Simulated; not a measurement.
Program: an electronic-structure code. Geometries: PBE0-D4/def2-TZVP. ΔE: electronic, gas phase. CBS: MP2 limit from def2 TZ/QZ plus the TZ coupled-cluster correction, frozen cores. DFT in def2-TZVPP. B3LYP here is the variant with VWN-RPA as its local correlation; programs differ in this. One conformer a species, not always the lowest.

Consider the redistribution: `[CH3][AlH][SiH2][AlH2]` + `NN([SiH3])[SiH3]` → `[CH3][AlH][N]([SiH3])[SiH3]` + `N[SiH2][AlH2]`.

```tsv
level	ΔE (eV)
B3LYP-D4	-3.07
B2PLYP	-3.14
PBE	-2.72
PBE0	-2.87
B3LYP	-3.00
HF/def2-TZVPP	-3.28
SCS-MP2/def2-TZVPP	-3.28
HF/CBS(def2)	-3.31
```

What does CCSD(T)/CBS give? (An estimate is asked.)

The calculation gave: -3.18 eV. The listed levels differ from it by 0.11, 0.04, 0.46, 0.31, 0.18, -0.10, -0.10, -0.13 eV.

Largest T1 diagnostic among the species: 0.013.

The D4 term adds −0.07 eV with B3LYP and −0.04 eV with PBE0; it sums over pairs of atoms, weighted by their polarisabilities, and B3LYP, whose exchange is more repulsive, gets the larger term. From PBE to PBE0 (25 % exact exchange), in def2-TZVPP and without D4, ΔE moves by −0.15 eV.

CCSD(T)/CBS has its own doubt, a few kJ/mol and more with outer-core shells, so smaller differences from it don't rank the levels.

Wall times of runs on species here: PBE0-D4/def2-TZVP vibrational analysis (2 runs), 69 to 92 s each. They ran on 2 to 4 threads of AMD EPYC 7B13 or Intel Xeon Platinum 8581C. Shared hosts; development build.
